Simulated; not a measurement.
Ideal-gas functions of `O[SiH2]B(F)Cl` at 298.15 K and 1 bar, from a frequency run at PBE0-D4/def2-TZVP.

Molar mass 112.37 g/mol, point group C1 (symmetry number 1), electronic degeneracy 1, moments of inertia 122.231, 248.987, 364.265 u Å². Harmonic wavenumbers (cm⁻¹, unscaled): 39, 97, 163, 273, 307, 329, 472, 609, 730, 798, 860, 925, 945, 958, 1326, 2195, 2234, 3912.

Use S(trans) = R[1.5 ln M + 2.5 ln T − 1.1517]; rotational temperatures θ = 24.2544 K / I; S(rot) = R[ln(√π/σ · √(T³/θAθBθC)) + 1.5]; for each mode x = 1.438777 ν̃/T, S = R[x/(eˣ − 1) − ln(1 − e⁻ˣ)] and H = RT x/(eˣ − 1); 1 cm⁻¹ = 0.0119627 kJ/mol; R = 8.31446 J/(mol·K).

By hand: the entropy, in J/(mol·K).

Translation 167.7. Rotation: θ = 0.1984, 0.0974, 0.0666 K, giving 116.0. Vibration, mode by mode: 22.21, 14.70, 10.52, 6.60, 5.77, 5.29, 3.06, 1.82, 1.14, 0.87, 0.68, 0.53, 0.49, 0.46, 0.10, 0.00, 0.00, 0.00, in all 74.3. Electronic 0.0. Sum 358.0 J/(mol·K).

By hand: H − E and G − E in kJ/mol, counted from the electronic energy.

Zero-point energy ½ × 17172 × 0.0119627 = 102.7; thermal vibration 11.2; translation, rotation and pV give 4 RT = 9.9. H − E = 123.8 kJ/mol, and G − E = 123.8 − 298.15 × 358.0/1000 = 17.1 kJ/mol.

Vibration gives 21 % of the entropy, 36.9 J/(mol·K) of it from the modes under 150 cm⁻¹: soft modes count most, and the harmonic formula is weakest for them. The sum counts one conformer and one mirror image; others add a mixing term.

Wall times of runs on this molecule (8 atoms): PBE0-D4/def2-TZVP relaxation, 63 s; PBE0-D4/def2-TZVP vibrational analysis, 2.8 min. They ran on 2 threads of Arm Neoverse V1. The hosts were shared, so the times are rough. The program was a development build.
